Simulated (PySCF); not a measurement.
Isomers of C2H4BN. Isolated molecules, 0 K electronic values unless said otherwise. One relaxed conformer stands for each flexible species; it need not be the lowest. Strings in code marks are SMILES.

The S1 excitation (TDA) from two functionals at the same geometries (CAM-B3LYP-D3(BJ)/def2-TZVP), both in PySCF: PBE-D3(BJ)/def2-TZVP and TPSSh-D3(BJ)/def2-TZVP. Excitations are Tamm–Dancoff values on a coarser integration grid. The basis has no diffuse functions, so Rydberg states are missing or too high.

```
species          PBE-D3(BJ)/def2-TZVP (eV)
---------------  -------------------------
`C(#N)BC`                             4.56
`NC1=CB1`                             6.21
`N(=C/B=C)/[H]`                       3.43
`C=CB=N`                              5.01
`BC#CN`                               4.35
`BNC#C`                               5.28
```

Task: What does TPSSh-D3(BJ)/def2-TZVP give for each?

Result: 
- `C(#N)BC`: 4.89
- `NC1=CB1`: 6.57
- `N(=C/B=C)/[H]`: 3.56
- `C=CB=N`: 5.46
- `BC#CN`: 4.66
- `BNC#C`: 5.63
Over these rows, drawn at random from the members with no instability flagged (it was tested for open shells, ions and some series alone), PBE minus TPSSh-D3(BJ): mean -0.32 eV, from -0.46 eV to -0.13 eV.
